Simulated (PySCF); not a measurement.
Molecule: SMILES [GeH3][GeH3], Ge₂H₆.

Geometry:
```tsv
atom	x (Å)	y (Å)	z (Å)
Ge1	-1.203	0.119	-0.024
Ge2	1.208	-0.112	0.012
H3	-1.806	-0.761	-1.135
H4	-1.599	1.583	-0.287
H5	-1.800	-0.317	1.326
H6	1.600	-1.510	0.524
H7	1.834	0.946	0.939
H8	1.784	0.071	-1.404
```

Geometry PBE0-D3(BJ)/def2-SVP throughout; GIAO in PySCF 2.14.0 with density-fitted response routines, gas phase, one conformer, non-relativistic; equivalent atoms averaged; functional PBE0.

Question: How do the shifts δ (against GeMe4, TMS at the same level) depend on the basis set? (ppm; last column core-seconds on shared hosts with different chips, so compare them loosely)

Answer: 
```tsv
basis set	functions	Ge1/Ge2	H3/H4/H5/H6/H7/H8	core-s
STO-3G	42	-229.9	1.60	2.4
pcSseg-0	62	-334.5	3.56	2.4
6-31G	66	-243.5	3.50	4.4
6-31G*	76	-258.9	3.79	5
cc-pVDZ	84	-267.2	3.68	5.9
def2-SVP	94	-290.2	3.71	5.4
pcSseg-1	112	-330.6	3.64	6.3
aug-cc-pVDZ	126	-314.0	3.82	7.4
def2-TZVP	132	-316.1	3.82	10
cc-pVTZ	170	-309.8	3.68	12
pcSseg-2	210	-326.6	3.66	21
```

Question: Which nucleus moves most, in ppm?

Answer: Ge1/Ge2 (germanium bonded to Ge, 3 H): from -334.5 ppm with pcSseg-0 to -229.9 ppm with STO-3G. The smallest spread is 2.23 ppm, at H3/H4/H5/H6/H7/H8.

Question: Taking the largest basis, pcSseg-2 (210 functions), as the yardstick, rank the others by their worst heavy-atom deviation.

Answer: pcSseg-1 4.0 ppm (112 functions), pcSseg-0 7.9 ppm (62 functions), def2-TZVP 10.6 ppm (132 functions), aug-cc-pVDZ 12.6 ppm (126 functions), cc-pVTZ 16.8 ppm (170 functions), def2-SVP 36.4 ppm (94 functions), cc-pVDZ 59.5 ppm (84 functions), 6-31G* 67.8 ppm (76 functions), 6-31G 83.1 ppm (66 functions), STO-3G 96.7 ppm (42 functions).

Relativistic effects, spin–orbit coupling among them, are left out; they matter for Ge and for the light atoms bonded to it.

A small basis that lands close on one nucleus may do so by chance; judge by the trend and by all nuclei.

Hardware for the timed runs behind this: one thread of Arm Neoverse V2 (where recorded). Some machines were shared with other jobs.
